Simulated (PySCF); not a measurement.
# Where the electron goes

Zr(C5H4OH)Cl3, C5H5Cl3OZr (singlet state).
Cartesian coordinates in Å at the PBE0-D3(BJ)/def2-SVP level; atoms count from 1:
```xyz
15
C5H5Cl3OZr angstrom
Zr    -0.0235    0.2605   -1.3866
C      0.3923   -0.9180    0.8348
O      0.9262   -2.1416    0.8946
C      1.1585    0.2728    0.8034
C      0.2544    1.3710    0.7845
C     -1.0614    0.8582    0.7642
C     -0.9819   -0.5594    0.7628
H      0.3962   -2.7507    0.3607
H      2.2461    0.3210    0.8157
H      0.5328    2.4246    0.7782
H     -1.9793    1.4424    0.7306
H     -1.8211   -1.2545    0.7365
Cl     1.8643    1.2998   -2.3305
Cl    -1.8919    1.2963   -2.3773
Cl    -0.0444   -1.9984   -2.1276
```

Method: PySCF 2.14.0, density-fitted response routines, TDDFT B3LYP/def2-SVPD, vertical, gas phase, core orbitals frozen in the response, def2 core potentials past Kr. Spin–orbit coupling is left out.

Kohn–Sham orbitals with the atoms that hold most of them (Löwdin shares over 4%, at most four atoms; ? is withheld):

| orbital | ε (eV) | atoms |
| --- | --- | --- |
| LUMO+2 | -2.02 | Zr1 69%, Cl14 8%, Cl15 8%, Cl13 7% |
| LUMO+1 | -2.32 | Zr1 60%, Cl14 12%, Cl13 9%, Cl15 4% |
| LUMO | ? | ? |
| HOMO | -7.40 | ? |
| HOMO-1 | -7.91 | C7 20%, Cl13 18%, C4 17%, C5 10% |
| HOMO-2 | -8.79 | Cl14 37%, Cl13 32%, Cl15 29% |
| HOMO-3 | -9.02 | Cl15 36%, Cl14 29%, Cl13 18%, O3 8% |

Problem. Which atoms hold the HOMO, and with what shares?

Solution. O3 (bonded to C and H) 17%; C2 (bonded to 2 C, O and Zr) 16%; C6 (bonded to 2 C, Zr and H) 14%; C5 (bonded to 2 C, Zr and H) 13%. By element: carbon 42% or more, oxygen 17%.

Problem. Give the leading atoms of the LUMO.

Solution. Zr1 (bonded to 5 C and 3 Cl) 57%; Cl15 (bonded to Zr) 10%; Cl13 (bonded to Zr) 8%; Cl14 (bonded to Zr) 6%. By element: zirconium 57%, chlorine 24%.

Problem. What is the LUMO energy, and the HOMO–LUMO gap?

Solution. ε(LUMO) = -2.47 eV; the gap is 4.93 eV (0.1812 hartree).

Problem. How does S1 compare with the orbital gap of 4.93 eV?

Solution. S1 is at 3.94 eV (f = 0.0087), 0.99 eV below the gap, made of HOMO→LUMO (91%). Without the coupling terms of the response equations the lowest excitation would equal the gap.

Problem. One configuration dominates each of S1, S2, S4, S5 and S7. Which, and how do the shares of the two leading atoms of either orbital change from the occupied to the empty one?

Solution. 
- S1 (3.94 eV, f 0.0087), HOMO→LUMO (91%): O3 17% → at most 6%, C2 16% → at most 6%, Zr1 at most 14% → 57%, Cl15 at most 14% → 10%; the Löwdin share of zirconium is at most 14% in HOMO and 57% in LUMO (ligand-to-metal charge transfer by this measure)
- S2 (4.08 eV, f 0.0079), HOMO→LUMO+1 (90%): O3 17% → at most 5%, C2 16% → at most 5%, Zr1 at most 14% → 60%, Cl14 at most 14% → 12%; the Löwdin share of zirconium is at most 14% in HOMO and 60% in LUMO+1 (ligand-to-metal charge transfer by this measure)
- S4 (4.47 eV, f 0.019), HOMO-1→LUMO (90%): C7 20% → at most 6%, Cl13 18% → 8%, Zr1 at most 11% → 57%, Cl15 at most 11% → 10%; the Löwdin share of zirconium is at most 11% in HOMO-1 and 57% in LUMO (ligand-to-metal charge transfer by this measure)
- S5 (4.59 eV, f 0.014), HOMO-1→LUMO+1 (95%): C7 20% → at most 5%, Cl13 18% → 9%, Zr1 at most 11% → 60%, Cl14 at most 11% → 12%; the Löwdin share of zirconium is at most 11% in HOMO-1 and 60% in LUMO+1 (ligand-to-metal charge transfer by this measure)
- S7 (5.38 eV, f 0.020), HOMO-2→LUMO (86%): Cl14 37% → 6%, Cl13 32% → 8%, Zr1 at most 3% → 57%, Cl15 29% → 10%; the Löwdin share of zirconium is at most 3% in HOMO-2 and 57% in LUMO (ligand-to-metal charge transfer by this measure)

Löwdin shares depend on the basis, the more so with diffuse functions.

Run time: the TDDFT B3LYP/def2-SVPD run behind this (15 atoms in its input) took 15 min of wall time on one thread of Intel Xeon at 2.5 GHz, with a peak memory of 1.5 GiB. The host was shared with other jobs, which can slow a run.
